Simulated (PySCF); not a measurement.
## Correlation energy of Po⁺ (polonium, charge +1)

[Xe] 4f14 5d10 6s2 6p3, high-spin 4S determinant. All numbers are calculated (PySCF 2.14, scalar relativity by spin-free X2C-1e, in ANO-RCC-VTZP). Frozen: [Xe] 4f14 5d10; 5 electrons correlated.

MP2 pair energies summed by pair of shells (mhartree):

| pair | energy | share (%) |
| --- | --- | --- |
| 6s-6p | -34.85 | 65.7 |
| 6p-6p | -11.53 | 21.7 |
| 6s-6s | -6.69 | 12.6 |

Total MP2 correlation energy: -53.07 mhartree.

Same-spin part -14.62 and opposite-spin part -38.45 mhartree; SCS-MP2 scales them by 1/3 and 6/5 to -51.02 mhartree.

Spin-orbit coupling is strong in this species, so the high-spin LS determinant is a model state.
